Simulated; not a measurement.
Start from `B[SiH](C)CO` and change one atom or group to get `B[SiH](C)[SiH3]`.

PBE0-D4/def2-TZVP geometries, multiplicity 1. Each molecule was computed in one conformer, which needn't be the lowest.

| property | `B[SiH](C)CO` |
| --- | --- |
| LUMO energy (PBE0/def2-TZVPP) / eV | -2.44 |
| HOMO energy (PBE0/def2-TZVPP) / eV | -7.28 |
| HOMO energy (B3LYP/def2-TZVPP) / eV | -7.07 |
| LUMO energy (PBE/def2-TZVPP) / eV | -3.43 |
| HOMO energy (PBE/def2-TZVPP) / eV | -5.81 |
| size of the dipole moment (B3LYP/def2-TZVPP) / D | 1.05 |

**Question.** Give the same properties after the change, and the shifts. (An estimate is asked.)

**Answer.** The calculation gave: 
```json
{"property": "LUMO energy (PBE0/def2-TZVPP) / eV", "`B[SiH](C)[SiH3]`": "-2.35", "shift": "0.09"}
{"property": "HOMO energy (PBE0/def2-TZVPP) / eV", "`B[SiH](C)[SiH3]`": "-7.61", "shift": "-0.33"}
{"property": "HOMO energy (B3LYP/def2-TZVPP) / eV", "`B[SiH](C)[SiH3]`": "-7.43", "shift": "-0.36"}
{"property": "LUMO energy (PBE/def2-TZVPP) / eV", "`B[SiH](C)[SiH3]`": "-3.28", "shift": "0.15"}
{"property": "HOMO energy (PBE/def2-TZVPP) / eV", "`B[SiH](C)[SiH3]`": "-6.55", "shift": "-0.74"}
{"property": "size of the dipole moment (B3LYP/def2-TZVPP) / D", "`B[SiH](C)[SiH3]`": "0.99", "shift": "-0.06"}
```

With PBE0 the HOMO falls by 0.33 eV and the LUMO rises by 0.09 eV, so the gap widens by about 0.42 eV. PBE moves the HOMO by -0.74 eV and ωB97M-V by -0.02 eV. The zero-point energy changes by -45.3 kJ/mol with -3 modes. Dipoles are sizes alone; their direction can turn.

B3LYP here is the variant with VWN-RPA as its local correlation; programs differ in this.

Wall-clock times of runs on species here (13 to 14 atoms): PBE0-D4/def2-TZVPP single point (2 runs), 2.5 to 3.3 s each; B97M-V/def2-TZVPP single point (2 runs), 6.5 to 11 s each; wB97M-V/def2-TZVPP single point (2 runs), 9 to 13 s each; PBE0-D4/def2-TZVP relaxation (2 runs), 26 to 37 s each; PBE0-D4/def2-TZVP vibrational analysis (2 runs), 2.5 to 2.6 min each. They ran on 4 threads of AMD EPYC 9B14 or Arm Neoverse V1. The hosts were shared, and the program was a development build.
